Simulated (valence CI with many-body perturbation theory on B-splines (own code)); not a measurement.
# Questions on Db XCIX

Computed by valence CI with perturbative core correlation (CI+MBPT): five valence electrons over a frozen Dirac-Fock core [He], a basis of 9 s, 9 p, 8 d, 6 f, 3 g, 1 h functions for each j, with the one-electron correlation potential Σ1 (screened to all orders), the two-electron term Σ2, the three-electron term Σ3, Breit, model QED; selected single and double excitations, second order for the rest (own B-spline code, finite nucleus).

No measured spectrum was set against this ion. As an estimate, large intervals hold to a few tenths of a per cent, small ones and those within an open d or f shell to about a per cent. Among the levels kept, up to 1500 cm⁻¹ of a level comes from second order outside the variational space, and about a tenth of that is noise between levels of different J, which matters for small intervals.

Levels are named by their leading jj configuration (3d3/2^4 stands for four electrons in 3d with j = 3/2), which in mixed levels can hold well under half, so a name can repeat and another be missing.

Rates and lifetimes use the calculated energies. Strong lines usually hold to 10 to 20 %, long lifetimes can be off by a factor of two.

(1) What is the ground level?

(2) Where does the other parity begin?

(3) How well does LS coupling describe the low levels?

(4) What is the ionisation energy?

(5) Name the longest-lived excited levels whose lifetime is computed, and their main decay.

(6) What are the static dipole polarisabilities of the lowest levels?

(7) Among levels below 28535 eV, which E1 lines absorb most strongly from the ground level?

## Answers

(1) (2s^2 2p1/2^2 2p3/2) J=3/2, composition 50 % 2s²2p³ ²P° + 28 % 2s²2p³ ²D° + 23 % 2s²2p³ ⁴S°, g = 1.263.

(2) At (2s 2p1/2^2 2p3/2^2) J=5/2, 8399 eV.

(3) Among the lowest 20 levels the leading LS term, summed over configurations, holds 63 % on average. For single configurations the figures are 63 % in LS and 100 % in jj coupling. Terms mix most in the J = 3/2 level at 19611 eV, where the leading one holds 36 %.

(4) 35334 eV; NIST lists 35300 ± 500 eV (theoretical).

(5) (2s^2 2p1/2 2p3/2^2) J=5/2 at 7804 eV lives 1.35 ps, mostly by M1 to (2s^2 2p1/2^2 2p3/2) J=3/2.

(6) (2s^2 2p1/2^2 2p3/2) J=3/2 7.58e-06 (tensor 1.0e-06) bohr³, of which the core gives 3.39e-08.

(7) to (2s^2 2p1/2^2 3d5/2) J=5/2 at 0.06124 nm, f = 0.532; to (2s^2 2p1/2 2p3/2 3d3/2) J=5/2 at 0.04489 nm, f = 0.416; to (2s 2p1/2^2 2p3/2^2) J=3/2 at 0.1445 nm, f = 0.266.

Timing: the run behind this took 2.8 min of wall time on one thread of Arm Neoverse V1. The host was shared with other jobs.
